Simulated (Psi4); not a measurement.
Input for Psi4:
```
memory 2 GB

molecule {
1 2
F    -1.31551725   -0.40462820    0.01044998
Si   -0.01740213    0.44992730    0.03735713
F     1.34258723   -0.29525872   -0.06856107
}

set {
  basis def2-svpd
  reference uhf
  scf_type pk
  puream true
  d_convergence 1e-8
}

energy('scf')
print_variables()
```

Problem. What does this run give for the total energy, <S^2>, nuclear repulsion energy, number of basis functions?

Solution. 
- total energy = -487.2928 Eh
- <S^2> = 0.754
- nuclear repulsion energy = 101.8964 Eh
- number of basis functions = 70

These values belong to the state on which the SCF converged, which isn't shown to be the lowest.
